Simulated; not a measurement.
A geometry optimisation was started from the structure below. SnCl3(CH3), start shape: square planar, trans C/Cl, Cl/Cl.

```xyz
8

Sn     0.0000     0.9194     0.0000
Cl     2.4387     0.9194     0.0000
Cl     0.0000     3.3581     0.0000
Cl    -2.4387     0.9194     0.0000
C      0.0000    -1.2562     0.0000
H      0.0000    -1.6200     1.0275
H     -0.8898    -1.6200    -0.5137
H      0.8898    -1.6200    -0.5137
```
Charge 0, spin multiplicity 1.

Calculation: B3LYP (VWN5)-D3(BJ)/def2-TZVP with def2 ECPs, restricted.

After 18 energy evaluations the energy has fallen by 39.6 kcal/mol and the intended bonds are there, in a shape that is tetrahedral. The end point (C3v): minimum.

Final distances Sn1–Cl2 2.332 Å, Sn1–Cl3 2.332 Å, Sn1–Cl4 2.332 Å, Sn1–C5 2.134 Å; angles at Sn1 107, 107, 107, 112, 112, 112°.

Bonds are judged by distance (1.2 times the sum of covalent radii, 1.32 for bridging hydrogen, 1.5 where pieces are held stiffly; atoms across a flat four-ring of two O, N, S or halogen bridges, and doubly bridged s-block atoms, are not joined).
